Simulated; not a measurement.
Question: Ionisation ladder of actinium, from Ac XI to Ac XIII. Each ion is in the ground configuration listed by NIST, and IE = E(next ion) - E(this ion). All-electron calculation, Dirac Kohn-Sham, BLYP, spin-unpolarised, spherical densities, finite nucleus; open shells fill j = l - 1/2 first; Fermi nuclear charge, rms radius 5.6697 fm. Program: a radial shooting solver on a logarithmic mesh with Libxc functionals.

| species | configuration | IE, Delta-SCF (eV) | -e(HOMO) (eV) | HOMO |
|---|---|---|---|---|
| Ac XI | [Xe] 4f14 5d10 6s1 | ? | 155.85 | 6s1/2 |
| Ac XII | [Xe] 4f14 5d10 | 233.33 | 221.72 | 5d5/2 |
| Ac XIII | [Xe] 4f14 5d9 | 256.90 | 245.03 | 5d5/2 |

Estimate the withheld Delta-SCF values.

Answer: Ac XI: 163.69 eV (NIST 161).

Beside tabulated values, note that spin-unpolarised runs miss the spin-polarisation part of the exchange energy of open shells.

Time and hardware: 4 timed runs behind this took 0.15 to 3.2 s of wall time each, on one thread (processor not recorded).
